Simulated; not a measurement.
Consider the formal exchange of groups at the Al–O bond: `[OH][AlH][O]CF` + `CC[SeH]` → `[OH][AlH][CH2][SeH]` + `COCF`.

Computed with an electronic-structure code on PBE0-D4/def2-TZVP structures; ΔE is electronic, products minus reactants. CCSD(T)/CBS adds triple-zeta CCSD(T) − MP2 to the extrapolated MP2 energy (def2 sets, frozen cores). Functionals use def2-TZVPP. HSE06 is defined as in plane-wave codes. For Se outer-core shells are correlated without core-valence functions, which leaves a few kJ/mol of doubt a bond. Scalar relativity is left out up to krypton. Each species was taken in one conformer, which may not be the lowest. Close contacts that the SMILES don't draw, and that count in the energies: Se···Al 2.72 Å in `[OH][AlH][CH2][SeH]`.

`[OH][AlH][O]CF`:

```xyz
9

O    -0.646   -1.220    1.737
Al    0.696   -0.328    1.237
O     0.760    0.490   -0.254
C    -0.079    0.652   -1.303
F    -1.278   -0.027   -1.091
H    -1.423   -1.291    1.183
H     1.961   -0.218    2.149
H     0.351    0.235   -2.220
H    -0.343    1.706   -1.439
```

`CC[SeH]`:

```xyz
9

C    -0.623   -0.011   -0.760
C    -0.126   -0.184    0.658
Se    1.815   -0.399    0.799
H    -1.715    0.062   -0.774
H    -0.326   -0.853   -1.387
H    -0.222    0.899   -1.211
H    -0.518   -1.097    1.109
H    -0.416    0.648    1.299
H     2.131    0.934    0.268
```

`[OH][AlH][CH2][SeH]`:

```xyz
9

O     0.523   -0.817    1.970
Al   -0.284   -0.665    0.480
C     0.745    0.160   -0.943
Se   -0.269    1.845   -0.571
H     0.076   -1.067    2.777
H    -1.744   -1.229    0.245
H     1.775    0.413   -0.687
H     0.672   -0.064   -2.003
H    -1.493    1.425   -1.268
```

`COCF`:

Cartesian coordinates in Å:
```
C -1.106 0.382 0.095
O -0.292 -0.710 -0.284
C 1.044 -0.463 -0.191
F 1.449 -0.364 1.128
H -0.845 1.279 -0.481
H -2.135 0.102 -0.123
H -1.007 0.600 1.161
H 1.323 0.486 -0.669
H 1.569 -1.311 -0.636
```

| level | ΔE (kcal/mol) |
| --- | --- |
| LDA (SPW92) | 38.1 |
| HSE06 | 39.3 |

(1) What does CCSD(T)/CBS give? (Best estimate.)

Largest T1 diagnostic among the species: 0.013.

Answers

(1) The program gave: +41.6 kcal/mol. The listed levels differ from it by -3.5, -2.3 kcal/mol.

In def2-TZVPP, CCSD(T) changes the Hartree–Fock value by −3.5 kcal/mol (the triples alone add −0.9 kcal/mol) and MP2 changes it by −1.9 kcal/mol. From BLYP to BHLYP (50 % exact exchange), in def2-TZVPP and without D4, ΔE moves by +2.5 kcal/mol. Leaving LDA and LC-ωPBE aside and taking each functional with its dispersion term where it has one, the values, not all of them listed here, spread over 5.1 kcal/mol, from PBE-D4 to BHLYP-D4.

CCSD(T)/CBS has its own doubt, a few kJ/mol and more with outer-core shells, so smaller differences from it don't rank the levels.

Wall-clock times of runs on species here (9 atoms): LC-wPBE/def2-TZVPP single point (3 runs), 1.3 to 3.1 s each; PBE-D4/def2-TZVPP single point (4 runs), 1.3 to 3.4 s each; PBE0-D4/def2-TZVPP single point (4 runs), 1.4 to 3.8 s each; PBE0-D4/def2-TZVP relaxation (4 runs), 11 to 45 s each; CCSD(T)/def2-TZVPP single point (4 runs), 43 s to 2.3 min each; PBE0-D4/def2-TZVP vibrational analysis (4 runs), 52 s to 2.4 min each. They ran on 2 to 4 threads of Arm Neoverse V1 or Arm Neoverse V2 (where recorded). Some hosts were shared, and the program was a development build.
